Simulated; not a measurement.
Consider the formal exchange of groups at a B–Zn bond: `C[BH][ZnH]` + `C=[Se]` → `CBC=[Se]` + `[ZnH2]`.

Program: an electronic-structure code. Geometries: PBE0-D4/def2-TZVP. ΔE: electronic, gas phase. CBS: MP2 limit from def2 TZ/QZ plus the TZ coupled-cluster correction, frozen cores. DFT in def2-TZVPP. HSE06 is defined as in plane-wave codes. For Se outer-core shells are correlated without core-valence functions, which leaves a few kJ/mol of doubt a bond. Scalar relativity is left out up to krypton. Each species was taken in one conformer, which may not be the lowest.

```json
{"level": "HSE06-D4", "ΔE (kcal/mol)": "-16.1"}
{"level": "ωB97X-V", "ΔE (kcal/mol)": "-13.7"}
{"level": "r2SCANh", "ΔE (kcal/mol)": "-17.0"}
{"level": "HSE06", "ΔE (kcal/mol)": "-15.3"}
```

(1) What does CCSD(T)/CBS give? (Estimate.)

Largest T1 diagnostic among the species: 0.018.

Answers

(1) Computed: -13.9 kcal/mol. The listed levels differ from it by -2.2, 0.2, -3.1, -1.4 kcal/mol.

In def2-TZVPP, CCSD(T) changes the Hartree–Fock value by −1.9 kcal/mol (the triples alone add −1.0 kcal/mol) and MP2 by −3.3 kcal/mol. The D4 term adds −1.6 kcal/mol with B3LYP and −0.9 kcal/mol with PBE0; it sums over pairs of atoms, weighted by their polarisabilities, and B3LYP, whose exchange is more repulsive, gets the larger term. At CCSD(T), def2-SVP lies +1.4 kcal/mol from the extrapolated value and def2-TZVPP −0.3 kcal/mol.

B3LYP here is the variant with VWN-RPA as its local correlation; programs differ in this.

Wall-clock times of runs on species here (3 to 9 atoms): PBE0-D4/def2-TZVPP single point (4 runs), 0.55 to 4.2 s each; wB97X-V/def2-TZVPP single point (4 runs), 1.4 to 12 s each; PBE0-D4/def2-TZVP relaxation (4 runs), 2.4 to 51 s each; CCSD(T)/def2-TZVPP single point (2 runs), 3 s to 2.7 min each. They ran on 2 to 4 threads of Arm Neoverse V1 (where recorded). Some hosts were shared, so the times are rough. The program was a development build.
